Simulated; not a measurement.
`N#CC=C=O` + `[CH3][GeH2][CH3]` → `[CH3][GeH]([CH3])[C]#N` + `C=C=O` at 500 K and 1 bar (formal exchange of groups at a C–C bond).

Computed with an electronic-structure code on PBE0-D4/def2-TZVP structures; ΔE is electronic, products minus reactants. CBS: MP2 limit from def2 TZ/QZ plus the TZ coupled-cluster correction, frozen cores. This one scheme is used for every species. For Ge outer-core shells are correlated without core-valence functions, which leaves a few kJ/mol of doubt a bond. Scalar relativity is left out up to krypton.

```
                 species  CCSD(T)/CBS energy (Eh)  H − E (kJ/mol)  S (J/(mol·K))
              `N#CC=C=O`               -244.56750           115.4          331.0
      `[CH3][GeH2][CH3]`              -2157.04003           274.5          372.1
`[CH3][GeH]([CH3])[C]#N`              -2249.19331           287.7          438.7
                 `C=C=O`               -152.43640           106.8          271.2
```

H − E and S are ideal-gas, rigid-rotor, harmonic terms from PBE0-D4/def2-TZVP. 1 Eh = 2625.50 kJ/mol, R = 8.31446 J/(mol·K).

**Question.** By hand: ΔE, ΔH, ΔS and ΔG.

**Answer.** ΔE = (-2249.19331) + (-152.43640) − (-244.56750) − (-2157.04003) = -0.02218 Eh = -58.2 kJ/mol. Δ(H − E) = 287.7 + 106.8 − 115.4 − 274.5 = 4.6, so ΔH = -53.6 kJ/mol. ΔS = 438.7 + 271.2 − 331.0 − 372.1 = 6.8 J/(mol·K). ΔG = -53.6 − 500 × (6.8)/1000 = -57.0 kJ/mol.

**Question.** By hand: the equilibrium constant, and the temperature at which ΔG would vanish if ΔH and ΔS stayed fixed.

**Answer.** log₁₀ K = −ΔG/(RT ln 10) = 6.0. ΔH and −TΔS have one sign here, so there is no such temperature.

The number of gas molecules stays the same, so ΔS is small and ΔH decides. A doubt of 5 kJ/mol in ΔE shifts log₁₀ K by 0.5 here. These are equilibria of isolated gas molecules and say nothing of rates. Largest T1 diagnostic: 0.017 (customary marks: 0.02 for closed shells, 0.045 for open ones).

Wall-clock times of runs on species here (5 to 12 atoms): PBE0-D4/def2-TZVP relaxation (4 runs), 6 to 23 s each; PBE0-D4/def2-TZVP vibrational analysis (4 runs), 21 s to 4.2 min each. They ran on 2 to 4 threads of Arm Neoverse V1 (where recorded). Some hosts were shared, so the times are rough. The program was a development build.
